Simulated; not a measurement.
Kinetic energies: the exact non-interacting value of the Kohn-Sham orbitals and orbital-free approximations, as 100 (|E| - |E exact|)/|E exact|, negative where the magnitude is too small. Species: Rn [Rn]; Rf4+ [Rn] 5f14; Be [He] 2s2; Ir4+ [Xe] 4f14 5d5. Calculated with a radial shooting solver on a logarithmic mesh with Libxc functionals: non-relativistic Kohn-Sham, PBE, spin-polarised, spherical densities, point nucleus. Every spin shell is full or empty, so the densities are truly spherical. Functionals are evaluated on that one density, not self-consistently.

exact (hartree): Rn 21865.8; Rf4+ 34333.0; Be 14.5583; Ir4+ 16802.2
Thomas-Fermi: Rn -4.49; Rf4+ -4.23; Be -10.21; Ir4+ -4.70
TF + vW: Rn +30.05; Rf4+ +28.17; Be +83.33; Ir4+ +31.20
TF + vW/9: Rn -0.66; Rf4+ -0.63; Be +0.18; Ir4+ -0.71
TF + vW/5: Rn +2.41; Rf4+ +2.25; Be +8.49; Ir4+ +2.48
APBEK: Rn +0.06; Rf4+ +0.06; Be +0.14; Ir4+ +0.03
revAPBEK: Rn +0.19; Rf4+ +0.18; Be +0.97; Ir4+ +0.17
Perdew 92: Rn -0.65; Rf4+ -0.62; Be +0.20; Ir4+ -0.70
Thakkar: Rn -0.78; Rf4+ -0.84; Be +0.38; Ir4+ -0.79
Pearson: Rn -0.80; Rf4+ -0.75; Be -4.16; Ir4+ -0.87
LKT: Rn +15.49; Rf4+ +14.43; Be +54.36; Ir4+ +16.14
DePristo-Kress: Rn -0.18; Rf4+ -0.19; Be -1.34; Ir4+ -0.21

Cost: 4 timed runs behind this took 0.14 to 0.47 s of wall time each, on one thread (processor not recorded).
